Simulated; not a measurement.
Consider the atomization: `CC[O][InH2]` → 2 C• + 7 H• + In• + O•.

Gas-phase electronic energies from the program, PBE0-D4/def2-TZVP geometries. CBS: MP2 limit from def2 TZ/QZ plus the TZ coupled-cluster correction, frozen cores. This one scheme is used for every species, atoms too. Functionals use def2-TZVPP. B3LYP here is the variant with VWN-RPA as its local correlation; programs differ in this. Open shells (•) are unrestricted, without spin–orbit coupling. Spin–orbit coupling would lower the free atoms: a little for C, O; strongly for In. def2 core potentials past Kr. For In outer-core shells are correlated without core-valence functions, so the limit isn't a true one: a few kJ/mol of doubt a bond, and 10 to 20 or more in all where bonds break to atoms. Each species was taken in one conformer, which may not be the lowest.

Problem. What is ΔE at CCSD(T)/CBS? (Best estimate.)

Solution. The program gave: +3694.1 kJ/mol.

Problem. What do these levels give: PBE-D4, BLYP-D4, B97M-V, r2SCAN0-D4, BLYP, B3LYP, r2SCANh, CAM-B3LYP, CCSD/def2-TZVPP, CCSD(T)/def2-TZVPP, MP2/CBS(def2), CCSD/CBS(def2)? (An estimate is asked.)

Solution. The calculation gave: PBE-D4 3728.2, BLYP-D4 3655.5, B97M-V 3699.4, r2SCAN0-D4 3634.1, BLYP 3612.9, B3LYP 3636.5, r2SCANh 3660.2, CAM-B3LYP 3682.1, CCSD/def2-TZVPP 3554.3, CCSD(T)/def2-TZVPP 3604.7, MP2/CBS(def2) 3713.2, CCSD/CBS(def2) 3643.7 kJ/mol.

Largest T1 diagnostic among the species: 0.016.

The D4 term adds +31.3 kJ/mol with B3LYP and +16.4 kJ/mol with PBE0; it sums over pairs of atoms, weighted by their polarisabilities, and B3LYP, whose exchange is more repulsive, gets the larger term. From PBE to PBE0 (25 % exact exchange), in def2-TZVPP and without D4, ΔE moves by −55.4 kJ/mol: exact exchange takes away binding that semilocal exchange gives to molecules.

For atomizations the MP2-based limit and the directly extrapolated one differ by several kJ/mol either way, and by 10 to 25 for some Ge, Se and Sn compounds, so smaller differences from it don't rank the levels.

Wall times of runs on species here (11 atoms): BLYP-D4/def2-TZVPP single point, 2.9 s on 2 threads; PBE-D4/def2-TZVPP single point, 3.6 s on 2 threads; r2SCAN0-D4/def2-TZVPP single point, 7 s on 2 threads; B97M-V/def2-TZVPP single point, 12 s on 2 threads; CCSD(T)/def2-TZVPP single point, 32 s on one NVIDIA H100 GPU, with 2 threads; PBE0-D4/def2-TZVP vibrational analysis, 5.3 min on 2 threads. The processor wasn't recorded. Some GPUs were shared, and the program was a development build.
